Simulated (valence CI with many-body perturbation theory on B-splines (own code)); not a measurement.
Results of a calculation; reference values are marked as such.
## Sensitivity of CI+MBPT for Lr32+

Method: configuration interaction combined with many-body perturbation theory (CI+MBPT): three valence electrons over a frozen Dirac-Fock core [Xe] 4f14, radial functions for each j: 6 s, 6 p, 5 d, 5 f, 1 g, with the one-electron correlation potential Σ1 (screened to all orders), the two-electron term Σ2, the three-electron term Σ3, Breit, model QED; selected single and double excitations, second order for the rest, scaled by the run's own slope (own B-spline code, finite nucleus).

The last digits are not significant, and no measured levels were compared; by estimate large intervals hold to a few tenths of a per cent, small ones and those within an open d or f shell to about a per cent. Only levels of the ground parity were solved; by the run's estimate the other parity begins above the list, which can be wrong where configurations are misplaced.

The reference run has the lowest level (5d3/2^3) J=3/2 and an ionisation energy of 1022.57 eV. Its largest variational space holds 2297 state functions.

Levels are named by their leading jj configuration (3d3/2^4 stands for four electrons in 3d with j = 3/2), which in mixed levels can hold well under half, so a name can repeat and another be missing. Letters in brackets count levels of one name in rising energy.

Changed runs:
A. scale of Σ2 1 → 0.5
B. hole-hole ladder in Σ2 on → off
C. correlating orbitals by l 3 3 3 3 1 → 5 4 4 4 1
D. correlating orbitals by l 3 3 3 3 1 → 0 0 0 0 0 (bad on purpose)

Excitation energies of the reference run in cm⁻¹, and shifts in cm⁻¹:

```
                    Level  Reference      A      B        C      D
(5d3/2^2 5d5/2) J=5/2 [a]     170661   -247  -1174      +11   -541
    (5d3/2^2 5d5/2) J=3/2     182805    -48   -531      +11   -109
    (5d3/2^2 5d5/2) J=7/2     194792   +411  -1155      +10   +169
    (5d3/2^2 5d5/2) J=1/2     195127    +46    +40      +10   +211
    (5d3/2^2 5d5/2) J=9/2     195161   +761  -1773     +9.4   +338
(5d3/2^2 5d5/2) J=5/2 [b]     246479   +609  +1101     +4.1   +979
(5d3/2 5d5/2^2) J=7/2 [a]     361803   -498  -1442      +18   -405
    (5d3/2 5d5/2^2) J=9/2     373636    -19  -1821      +17   -100
(5d3/2 5d5/2^2) J=3/2 [a]     382250   -749   +282      +16    -24
    (5d3/2 5d5/2^2) J=1/2     388828   -641   +438      +15   +395
(5d3/2 5d5/2^2) J=5/2 [a]     390380    +69   -322      +18   +191
   (5d3/2 5d5/2^2) J=11/2     395190   +823  -2246      +16   +637
   Ionisation energy (eV)    1022.57  -0.62  -0.25  +0.0052  -0.11
```

Time and hardware: 5 timed runs behind this took 34 to 51 s of wall time each (median 50 s), on one thread of Arm Neoverse V1. The hosts were shared with other jobs, which can slow a run.
